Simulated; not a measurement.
C nanocrystals, hexagonal, H-capped: PBE0-D4/def2-SVP single points on relaxed structures, gas phase. Binding counts from free atoms in the multiplicity of their measured ground term, without zero-point energy. The structures are stationary points that may keep the symmetry of their start.

| species | atoms | state | geometry | HOMO (eV) | LUMO (eV) | gap (eV) | binding per atom (eV) | point group (within 0.1 Å) |
| --- | --- | --- | --- | --- | --- | --- | --- | --- |
| C18H24 | 42 | singlet | r2SCAN-D4/def2-SVP | -7.05 | 1.11 | 8.16 | 4.84 | D3h |
| C24H30 | 54 | singlet | PBE-D4/def2-SVP | -6.77 | 1.06 | 7.83 | 4.93 | – |
| C28H34 | 62 | singlet | PBE-D4/def2-SVP | -6.63 | 1.15 | 7.78 | 4.97 | – |
| C30H34 | 64 | singlet | PBE-D4/def2-SVP | -6.46 | 1.15 | 7.62 | 5.06 | – |
| C33H36 | 69 | singlet | PBE-D4/def2-SVP | -6.36 | 1.09 | 7.46 | 5.11 | – |
| C39H42 | 81 | singlet | PBE-D4/def2-SVP | -6.24 | 1.18 | 7.42 | 5.13 | – |
| C64H62 | 126 | singlet | PBE-D4/def2-SVP | -5.80 | 1.22 | 7.02 | 5.27 | – |

Q: Estimate the rows for C9H16 (singlet, PBE-D4/def2-SVP geometry); C21H28 (singlet, PBE-D4/def2-SVP geometry); C48H46 (singlet, PBE-D4/def2-SVP geometry).

A: 
```json
{"species": "C9H16", "atoms": "25", "state": "singlet", "geometry": "PBE-D4/def2-SVP", "HOMO (eV)": "-7.84", "LUMO (eV)": "1.45", "gap (eV)": "9.29", "binding per atom (eV)": "4.47", "point group (within 0.1 Å)": "Cs"}
{"species": "C21H28", "atoms": "49", "state": "singlet", "geometry": "PBE-D4/def2-SVP", "HOMO (eV)": "-6.95", "LUMO (eV)": "1.23", "gap (eV)": "8.18", "binding per atom (eV)": "4.84", "point group (within 0.1 Å)": "Cs"}
{"species": "C48H46", "atoms": "94", "state": "singlet", "geometry": "PBE-D4/def2-SVP", "HOMO (eV)": "-6.00", "LUMO (eV)": "1.08", "gap (eV)": "7.09", "binding per atom (eV)": "5.29", "point group (within 0.1 Å)": "–"}
```

The gap (eV) runs from 7.02 (C64H62) to 9.29 (C9H16). It doesn't follow size steadily. The binding per atom (eV) runs from 4.47 (C9H16) to 5.29 (C48H46). It doesn't follow size steadily.

Time and hardware: 40 of the runs behind this (inputs of 25 to 126 atoms) took 2.6 to 55 s of wall time each (median 18 s), on one NVIDIA H100 GPU, with 2 to 11 threads of AMD EPYC 7R13. For example: PBE0-D4/def2-SVP single point (25 runs, 25 to 126 atoms), 2.6 to 55 s each on one NVIDIA H100 GPU, with 2 to 11 threads; PBE-D4/def2-SVP relaxation (9 runs, 25 to 126 atoms), 6.5 to 35 s each on one NVIDIA H100 GPU, with 2 to 11 threads; r2SCAN-D4/def2-SVP relaxation (42 atoms), 29 s on one NVIDIA H100 GPU, with 2 threads. Each time covers all that its run computed. The hosts and some GPUs were shared with other jobs. The program was a development build.
